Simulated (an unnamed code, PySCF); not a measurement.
Molecule: C₅H₈ (charge 0, singlet). SMILES: C(/C)=C/C=C
Geometry: optimised at B3LYP-D3(BJ)/def2-TZVP (unnamed code).

Wanted: vertical triplet-singlet gap, E(triplet) - E(singlet), in eV. Terms: open shells spin-unrestricted; 6-311+G** with 5d; each state is the SCF solution reached for its charge and spin; 6-31G* and kin with 6d, 5d where marked; dispersion terms only where a functional's name holds one; no spin-orbit coupling; non-relativistic. Ab initio and DFT rows: single points at B3LYP-D3(BJ) geometries (unnamed code). A UHF reference is markedly spin-contaminated in at least one set, which strains HF and MP2. The Hartree-Fock reference of C=C/C=C\C is unstable towards a lower, spin-broken solution. Levels can end on unlike triplets.

```
level               program  vertical triplet-singlet gap, E(triplet) - E(singlet) (eV)
------------------  -------  ----------------------------------------------------------
HF/6-31G*           unnamed                                                        2.63
PBE/6-31G*          unnamed                                                        3.22
PBE/6-311+G**       unnamed                                                        3.18
B3LYP/STO-3G        unnamed                                                        3.64
B3LYP/3-21G         unnamed                                                        3.36
M06-2X/6-31G* (5d)    PySCF                                                        3.55
PBE/def2-TZVPD      unnamed                                                        3.17
wB97M-V/def2-TZVPD  unnamed                                                        3.45
```

No value to compare with is used here. The 6 habitual levels span 2.63 (HF/6-31G*) to 3.64 eV (B3LYP/STO-3G); PBE/def2-TZVPD gives 3.17.

The levels are drawn from those run, B3LYP/6-31G* more often than the rest, none by its result; left out are runs that failed, that the program found above a lower state of the same kind, or whose <S^2> lies over 0.5 above the pure value.
